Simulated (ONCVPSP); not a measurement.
## Cutoff test, Nd, ONCV

ONCVPSP 4.0.1 input, shortened (lines: element, Z, core and valence counts, functional; n l f; lmax; l rc ep ncon nbas qcut; lloc lpopt rc5 dvloc0; l nproj debl; icmod fcfact rcfact), PBE, scalar-relativistic:

```
  Nd 60.00    9    4        4      upf
    1    0    2.00
    2    0    2.00
    2    1    6.00
    3    0    2.00
    3    1    6.00
    3    2   10.00
    4    0    2.00
    4    1    6.00
    4    2   10.00
    4    3    4.00
    5    0    2.00
    5    1    6.00
    6    0    2.00
    3
    0    2.70    0.00    4    7    5.10
    1    2.15    0.00    3    7    6.70
    2    2.50    0.18    3    7    3.90
    3    0.80    0.00    4    7   12.80
    4    5    0.70    4.00
    0    2    3.20
    1    2    2.50
    2    2    2.40
    3    2    0.90
    3    2.50    1.35
```

In the d channel the program set the typed energies aside and used 0.050, 2.450 Ha.

Task: For each optimised wave give the share of its norm inside rc, the residual kinetic energy above qcut (Ha) and the cutoffs (Ha) for errors of 10, 1, 0.1 and 0.01 mHa per electron.

Result:

| wave | norm inside rc | residual KE | 10 mHa | 1 mHa | 0.1 mHa | 0.01 mHa |
| --- | --- | --- | --- | --- | --- | --- |
| 5s | 0.982 | 1.1e-07 | 2.8 | 7.0 | 9.0 | 10.5 |
| 6s | 0.103 | 3.9e-07 | 2.0 | 6.6 | 9.1 | 10.8 |
| 5p | 0.788 | 1.8e-07 | 8.4 | 13.2 | 16.3 | 18.7 |
| p projector 2 | 0.128 | 8.5e-07 | 9.6 | 14.9 | 18.1 | 20.2 |
| d projector 1 | 0.067 | 1.9e-05 | 3.1 | 5.0 | 6.6 | 9.2 |
| d projector 2 | 0.220 | 1.6e-03 | 6.6 | 8.0 | 21.4 | 36.6 |
| 4f | 0.395 | 1.6e-01 | 274.1 | 324.5 | 518.0 | not reached |
| f projector 2 | 0.055 | 2.4e-02 | 92.8 | 367.7 | 431.3 | 565.6 |

The occupied waves need 324 Ha and 518 Ha for 1 and 0.1 mHa. Note: ghosts flagged at negative energy: s at -512.4 eV, p at -203.9 eV; GHOST(+) flagged for s at 56.6 eV, d at 78.5 eV. A true bound ghost makes a file unfit for plane-wave use. Tests left out (the all-electron energies of this program are off by 10 to 40 meV for near-neutral 4f atoms).

Cost: the ONCVPSP run behind this needed 4.8 s (wall time) on one thread (processor not recorded).
